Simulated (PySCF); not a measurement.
Cartesian coordinates (Å):
```xyz
8

O      2.7753    -0.1008     0.6075
C      1.7823    -0.1118    -0.1079
C      0.4572     0.0020     0.3696
Si    -1.3618     0.0886     0.2452
H      1.8883    -0.2153    -1.2084
H     -1.8104     1.3847     0.8118
H     -1.9400    -1.0343     1.0241
H     -1.7910    -0.0131    -1.1762
```
Charge 0, spin multiplicity 3.

**Question.** What is the computed total energy, dipole moment and highest occupied spin orbital (PySCF with PBE0-D3(BJ)/def2-TZVP)?

**Answer.** 
```
Quantity                             Result
-----------------------------  ------------
total energy                   -12053.80 eV
dipole moment                        3.05 D
highest occupied spin orbital      -7.71 eV
```
